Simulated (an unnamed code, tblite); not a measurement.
Series HfX4: gap (eV) at several levels, gas phase, relaxed structures; the unnamed code, xTB through tblite. Core potentials for Hf in the def2 sets, no spin–orbit coupling. Singlets are spin-restricted. Names give formal oxidation states. A dash marks a value that wasn't run or was left out as unsound. The structures are stationary points that may keep the symmetry of their start.

```json
{"species": "HfH4", "state": "singlet", "geometry": "B3LYP-D4/def2-TZVP", "GFN1-xTB": "4.51", "PBE-D4/def2-SVP": "4.00", "PBE-D4/def2-TZVP": "4.05", "r2SCAN-D4/def2-TZVP": "4.67", "r2SCAN-D4/def2-TZVPD": "4.67", "PBE0-D4/def2-TZVPD": "6.40"}
{"species": "HfF4", "state": "singlet", "geometry": "PBE0-D4/def2-SVP", "GFN1-xTB": "4.45", "PBE-D4/def2-SVP": "8.34", "PBE-D4/def2-TZVP": "8.47", "r2SCAN-D4/def2-TZVP": "9.27", "r2SCAN-D4/def2-TZVPD": "9.29", "PBE0-D4/def2-TZVPD": "11.21"}
{"species": "HfCl4", "state": "singlet", "geometry": "PBE-D4/def2-SVP", "GFN1-xTB": "3.42", "PBE-D4/def2-SVP": "5.28", "PBE-D4/def2-TZVP": "5.27", "r2SCAN-D4/def2-TZVP": "5.80", "r2SCAN-D4/def2-TZVPD": "5.78", "PBE0-D4/def2-TZVPD": "7.41"}
{"species": "Hf(OH)4 (HfO4H4)", "state": "singlet", "geometry": "PBE0-D4/def2-SVP", "GFN1-xTB": "5.19", "PBE-D4/def2-SVP": "6.11", "PBE-D4/def2-TZVP": "6.15", "r2SCAN-D4/def2-TZVP": "7.17", "r2SCAN-D4/def2-TZVPD": "6.95", "PBE0-D4/def2-TZVPD": "8.29"}
{"species": "Hf(vinyl)4 (C8H12Hf)", "state": "singlet", "geometry": "PBE0-D4/def2-SVP", "GFN1-xTB": "2.46", "PBE-D4/def2-SVP": "4.24", "PBE-D4/def2-TZVP": "4.20", "r2SCAN-D4/def2-TZVP": "4.66", "r2SCAN-D4/def2-TZVPD": "–", "PBE0-D4/def2-TZVPD": "–"}
```

Over the 4 species that have every level, the mean is 4.39 at GFN1-xTB, 5.93 at PBE-D4/def2-SVP, 5.98 at PBE-D4/def2-TZVP, 6.73 at r2SCAN-D4/def2-TZVP, 6.67 at r2SCAN-D4/def2-TZVPD, 8.33 at PBE0-D4/def2-TZVPD. Orbital gaps grow with the share of exact exchange and aren't one observable across functionals.

Time and hardware: various AMD EPYC and Arm Neoverse processors. PBE0-D4/def2-SVP relaxation in the unnamed code (3 runs), 2 s to 2.1 min each on 4 threads. The times give a sense of scale. The hosts were shared with other jobs. The unnamed code was a development build.
